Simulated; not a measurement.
Results of a calculation; reference values are marked as such.
Bk16+, configuration [Hg] 5f1 (the NIST ground configuration).

Code: a radial shooting solver on a logarithmic mesh with Libxc functionals. Model: scalar-relativistic Kohn-Sham, SCAN, spin-polarised, spherical densities, finite nucleus; open shells are filled with parallel spins first (spin-orbit coupling, left out, can overturn this in heavy ions); meta-GGA in the generalised Kohn-Sham scheme; Fermi nuclear charge, rms radius 5.82 fm (estimated from 0.836 A^(1/3) + 0.57 fm).

Energy parts (Ry):
| part | energy |
|---|---|
| total | -63960.1194 |
| kinetic | 76959.1394 |
| electron-nucleus | -161615.2575 |
| Hartree | 21714.2168 |
| exchange-correlation | -1018.2181 |

Orbitals (lengths in bohr, moments of r in powers of bohr):
orbital,occ.,eigenvalue (Ry),<r^2>
1s down,1,-9739.337,0.0002247
1s up,1,-9739.337,0.0002247
2s up,1,-1880.500,0.003330
2s down,1,-1880.499,0.003330
2p up,3,-1536.147,0.003068
2p down,3,-1536.146,0.003068
3s up,1,-501.3107,0.02133
3s down,1,-501.2964,0.02132
3p up,3,-406.5605,0.02338
3p down,3,-406.5441,0.02338
3d up,5,-330.6197,0.01960
3d down,5,-330.6050,0.01960
4s up,1,-149.0608,0.09709
4s down,1,-149.0500,0.09710
4p up,3,-118.0306,0.1147
4p down,3,-118.0205,0.1147
4d up,5,-88.96459,0.1244
4d down,5,-88.95154,0.1243
4f up,7,-59.17609,0.1191
4f down,7,-59.15513,0.1191
5s up,1,-50.91907,0.3958
5s down,1,-50.86632,0.3955
5p up,3,-40.87863,0.4942
5p down,3,-40.81156,0.4936
5d up,5,-30.65537,0.6282
5d down,5,-30.56940,0.6275
6s up,1,-23.00560,1.401
6s down,1,-22.92204,1.406
5f up,1,-20.63756,0.8877

The highest occupied level is 5f up at -280.79 eV. For comparison, the ionisation energy in NIST's Atomic Spectra Database is 303 eV (theoretical). In exact Kohn-Sham theory the highest level is minus the ionisation energy, but local and semilocal functionals leave it too shallow, through self-interaction and a potential that decays too fast; potentials with the right tail come closer. The spin density at the nucleus is -2.28 e/bohr^3 (1s 0.09, 2s -1.53, 3s -7.53, 4s 6.19, 5s -16.93, 6s 17.43). Spin moment in Bohr magnetons: 1. Summed over all electrons, <r^2> = 17.93 bohr^2, which gives a Langevin (diamagnetic) susceptibility term of -14.2 x 10^-6 cm^3/mol. The electron density at the nucleus is 1.054e+07 e/bohr^3 (large components only). The density falls to 0.001 e/bohr^3 at r = 2.14 bohr.

Empty levels of this run are not shown, since the potential may be unsettled where no density lies.

Cost: the run behind this took 0.31 s of wall time on one thread (processor not recorded).
